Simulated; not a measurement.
Reactions of C$_{2}$H$_{6}$BF$_{2}$N (`BCC(N)(F)F`).

Calculated with an electronic-structure code (gas phase, PBE0-D4/def2-TZVP geometries, no zero-point term in ΔE). CCSD(T)/CBS adds triple-zeta CCSD(T) − MP2 to the extrapolated MP2 energy (def2 sets, frozen cores). This one scheme is used for every species, atoms too. Open shells (•) are unrestricted, without spin–orbit coupling. Spin–orbit coupling would lower the free atoms: a little for B, C, F. One conformer a species, not always the lowest.

(1) Order these by ΔE at CCSD(T)/CBS, lowest first. (Best estimate.)
A. `BCC(N)(F)F` + `C=N` → `C=NC(N)(F)F` + `BC`
B. `BCC(N)(F)F` → B• + 2 C• + 2 F• + 6 H• + N•
C. `BCC(N)(F)F` + H₂ → `BCC(N)F` + H–F

Largest T1 diagnostic: 0.014, for B•.

Results:

(1) C (-16.8 kcal/mol), A (-3.7 kcal/mol), B (+1081.8 kcal/mol).

Wall times of runs on species here: PBE0-D4/def2-TZVP relaxation (7 runs), 0.15 to 39 s each. They ran on 2 to 4 threads of AMD EPYC 9R14 or Arm Neoverse V1 (where recorded). Some shared hosts; development build.
